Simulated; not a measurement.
The numbers below are computed, except where a source is named.
Species: Th. Configuration: [Rn] 6d2 7s2. Code: a radial shooting solver on a logarithmic mesh with Libxc functionals. Model: scalar-relativistic Kohn-Sham, B86b exchange with PBE correlation, spin-unpolarised, spherical densities, finite nucleus; Fermi nuclear charge, rms radius 5.7848 fm.

Local quantities along the radius. ELF = 1/(1 + alpha^2) is the electron localisation function; alpha = (tau - tau_W)/tau_unif compares the Pauli kinetic energy density with that of the uniform gas; 4 pi r^2 rho is in e/bohr. tau is taken from the large components.

r (bohr)	ELF	alpha	4 pi r^2 rho
0.001286	0.999	0.02392	27.31
0.001521	0.999	0.02621	33.72
0.001785	0.999	0.02897	40.91
0.002112	0.999	0.03272	49.66
0.002498	0.999	0.03765	59.62
0.002955	0.998	0.04430	70.65
0.003496	0.997	0.05344	82.45
0.004102	0.996	0.06562	93.94
0.004853	0.993	0.08403	105.6
0.00574	0.988	0.1116	115.9
0.006791	0.977	0.1541	123.7
0.007969	0.955	0.2179	128.2
0.009427	0.904	0.3253	129.0
0.01115	0.801	0.4986	126.0
0.01319	0.633	0.7615	120.7
0.0156	0.455	1.095	115.5
0.01831	0.352	1.356	113.7
0.02166	0.344	1.381	118.3
0.02562	0.434	1.141	130.9
0.03031	0.583	0.8461	149.0
0.03557	0.698	0.6570	165.9
0.04208	0.744	0.5869	175.4
0.04978	0.698	0.6584	171.5
0.05888	0.549	0.9057	156.5
0.06965	0.386	1.261	141.8
0.08174	0.359	1.336	139.7
0.09669	0.492	1.016	152.3
0.1144	0.658	0.7203	166.7
0.1353	0.705	0.6471	163.2
0.1588	0.589	0.8350	139.0
0.1878	0.356	1.344	110.1
0.2222	0.322	1.450	101.2
0.2628	0.537	0.9284	112.6
0.3109	0.702	0.6510	119.4
0.3649	0.696	0.6608	104.1
0.4316	0.528	0.9464	73.55
0.5106	0.331	1.422	49.11
0.604	0.385	1.264	39.18
0.7088	0.595	0.8250	35.66
0.8384	0.651	0.7317	29.45
0.9918	0.514	0.9724	20.74
1.173	0.361	1.329	13.84
1.388	0.397	1.231	10.17
1.629	0.558	0.8902	8.128
1.927	0.609	0.8018	6.060
2.279	0.471	1.061	4.052
2.696	0.306	1.508	2.586
3.164	0.273	1.632	1.760
3.743	0.361	1.329	1.228
4.427	0.469	1.064	0.8066
5.237	0.470	1.062	0.4500
6.195	0.335	1.410	0.2017
7.27	0.151	2.368	0.07496
8.6	0.035	5.244	0.02037
10.17	0.004	15.19	0.004067
12.03	0.000	58.57	0.0005739

On this mesh the ELF has minima near r = 0.022, 0.082, 0.22, 0.51, 1.2, 3.2 bohr, which separate the shells, and maxima near 0.042 (0.74), 0.14 (0.70), 0.31 (0.70), 0.84 (0.65), 1.9 (0.61), 5.2 (0.47).

The run behind this needed 0.24 s on one thread of Arm Neoverse N1. The host was shared with other jobs.
